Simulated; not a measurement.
InCl2(OiPr) (C3H7Cl2InO), relaxed as a singlet with RKS PBE0-D4/def2-SVP, starting from the GFN2-xTB geometry. Force threshold 0.02 eV/Å.

In the def2 sets In takes a core potential; there is no spin–orbit coupling.

Start:

```xyz
14

In   -2.220    0.179   -1.292
Cl   -1.365    0.098   -3.438
Cl   -4.415    0.602   -0.784
O    -1.028   -0.379    0.208
C     0.367   -0.335    0.079
C     0.937   -1.060    1.302
C     0.872    1.104    0.007
H     0.693   -0.873   -0.828
H     0.617   -0.549    2.207
H     2.022   -1.074    1.253
H     0.563   -2.081    1.329
H     0.469    1.582   -0.893
H     0.529    1.657    0.881
H     1.958    1.129   -0.033
```

| step | energy (eV) | largest force component (eV/Å) | SCF passes |
| --- | --- | --- | --- |
| 1 | -35468.6952 | 0.807 | 16 |
| 2 | -35468.7390 | 0.301 | 21 |
| 3 | -35468.7463 | 0.125 | 21 |
| 4 | -35468.7475 | 0.025 | 22 |
| 5 | -35468.7491 | 0.076 | 20 |
| 6 | -35468.7505 | 0.105 | 20 |
| 7 | -35468.7512 | 0.063 | 21 |
| 8 | -35468.7518 | 0.099 | 20 |
| 9 | -35468.7525 | 0.042 | 21 |
| 10 | -35468.7527 | 0.010 | 14 |
| 11 | -35468.7528 | 0.012 | 21 |
| 12 | -35468.7528 | 0.007 | 22 |

Force components are those of the run's own axes.

End:

```xyz
14

In   -2.215    0.184   -1.250
Cl   -1.402    0.683   -3.383
Cl   -4.494    0.369   -0.846
O    -1.027   -0.439    0.206
C     0.386   -0.396    0.104
C     0.931   -1.032    1.370
C     0.882    1.028   -0.090
H     0.724   -1.002   -0.762
H     0.621   -0.447    2.250
H     2.030   -1.080    1.347
H     0.537   -2.052    1.482
H     0.504    1.451   -1.037
H     0.543    1.664    0.743
H     1.981    1.071   -0.134
```

By distances, no bond broke or formed. The bond that changes most is In1–Cl3, from 2.29 to 2.32 Å (atoms count from 1).

The force fell under the threshold at step 10, but the optimiser went on. No frequencies were taken in this run, so the end may be a saddle point.

Run time 56 s (2 threads of AMD EPYC 7R13 on a shared host).
